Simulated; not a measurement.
The numbers below are computed, except where a source is named.
The protactinium ion Pa73+, 18 electrons, occupied as [Ar]. Level of theory: scalar-relativistic Kohn-Sham, PBE, spin-polarised, spherical densities, finite nucleus; Fermi nuclear charge, rms radius 5.6995 fm (a radial shooting solver on a logarithmic mesh with Libxc functionals). Some entries of the table are withheld. Estimate them.

| orbital | occ. | eigenvalue (eV) | r(max) (bohr) |
|---|---|---|---|
| 1s | 2 | -119162.3 | (1) |
| 2s | 2 | -27133.91 | (2) |
| 2p | 6 | -23674.30 | (3) |
| 3s | 2 | -10652.32 | 0.1341 |
| 3p | 6 | (4) | 0.1349 |

Answer. 
(1) 1s r(max) (bohr): 0.008290
(2) 2s r(max) (bohr): 0.04896
(3) 2p r(max) (bohr): 0.04164
(4) 3p eigenvalue (eV): -9658.548

The calculation behind this took 0.12 s (wall time) on one thread (processor not recorded).
